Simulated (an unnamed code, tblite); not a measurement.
Species of one formula, C$_{2}$H$_{8}$B$_{8}$²⁻ (singlet), each relaxed with PBE-D4/def2-SVPD in the unnamed code.

The xTB rows come from tblite. Correlated methods freeze 10 core orbitals. A multiply charged anion in the gas phase is held together partly by the finite basis.

A: At MP2/def2-SVPD, PBE-D4/def2-TZVPD, r2SCAN-D4/def2-TZVPD, r2SCANh-D4/def2-TZVPD and others the highest occupied level of the charge -2 singlet lies above zero (up to 3.70 eV). The electron is either unbound and held by the finite basis, or the level is raised by self-interaction error. B: At MP2/def2-SVPD, PBE-D4/def2-TZVPD, r2SCAN-D4/def2-TZVPD, r2SCANh-D4/def2-TZVPD and others the highest occupied level of the charge -2 singlet lies above zero (up to 3.64 eV). The electron is either unbound and held by the finite basis, or the level is raised by self-interaction error.

Other spin states weren't relaxed.

A: [closo-3-(CCH)B8H7]2- (C₂H₈B₈²⁻)

B: [closo-1-(CCH)B8H7]2- (C₂H₈B₈²⁻)

**Question.** Estimate which lies lowest at each level, and how far above it the others are (kJ/mol).

**Answer.** 
```tsv
level	A	B
GFN1-xTB	7.0	0.0
GFN2-xTB	9.6	0.0
HF/def2-SVPD	7.5	0.0
PBE-D4/def2-TZVPD	14.1	0.0
r2SCAN-D4/def2-TZVPD	13.9	0.0
r2SCANh-D4/def2-TZVPD	13.2	0.0
PBE0-D4/def2-TZVPD	12.2	0.0
r2SCAN0-D4/def2-TZVPD	12.4	0.0
BHLYP-D4/def2-TZVPD	10.0	0.0
RPA@PBE/def2-SVPD	8.2	0.0
MP2/def2-SVPD	10.0	0.0
```
Point groups (tolerance 0.1 Å): A Cs, B Cs.

Time and hardware: inputs of 18 atoms, on AMD EPYC 9R45; r2SCANh-D4/def2-TZVPD single point in the unnamed code (2 runs), 8.5 s each on 4 threads. The hosts were shared with other jobs. The unnamed code was a development build.
